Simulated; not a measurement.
PBE against PBE0 for AlI2. Each level is taken at its own relaxed geometries (where no basis is named, def2-TZVP with def2 ECPs; DFT functionals carry a dispersion term only where D3 is named).

The structure compared is the lowest at PBE0 among those that both levels reach and that pass the checks made (modes over 15 cm⁻¹, clear bonding, no singlet with degenerate open orbitals and, where defined, T1 under 0.022 for singlets or 0.03 for open shells and <S²> within 0.1 of the pure value). Its geometry at PBE0:

```xyz
3

Al     0.7594     0.2458     0.2212
I     -0.5395     1.5710    -1.4447
I     -0.2200    -1.8168     1.2235
```
Charge 0, spin multiplicity 2.

| quantity | PBE | r2SCAN | B3LYP (VWN5) | PBE0 | PBE − PBE0 |
|---|---|---|---|---|---|
| mean I–Al bond of the doublet (Å) | 2.517 | 2.495 | 2.520 | 2.494 | +0.023 |
| highest mode of the doublet (cm⁻¹) | 378 | 393 | 374 | 394 | -16 |
| harmonic zero-point energy of the doublet (kcal/mol) | 1.01 | 1.06 | 1.00 | 1.06 | -0.05 |

Open shells are unrestricted. Only some starts were tried; other isomers or loose complexes may lie lower. Multiplicity 4 is left out (borderline bonding at PBE0). Modes are matched by rank, not by symmetry. The multiplicity alone is fixed; the levels may sit in different spatial states. 

PBE0 is itself an approximate functional, so these are differences between two approximations. Differences are taken before rounding.
Like structures have the same bonds, angles within 12° and torsions within 30°; open shells and d-metal species must also agree within 0.045 Å and 12 % in the top mode, and such a diatomic may not be both longer by over 0.015 Å and stiffer by over 3 % at one level, to screen out the grossest mismatches of electronic state.
Spin–orbit coupling is left out, which matters for heavy atoms.
Bonds are judged by distance (1.2 times the sum of covalent radii, 1.32 for bridging hydrogen, 1.5 where pieces are held stiffly; atoms across a flat four-ring of two O, N, S or halogen bridges, and doubly bridged s-block atoms, are not joined).
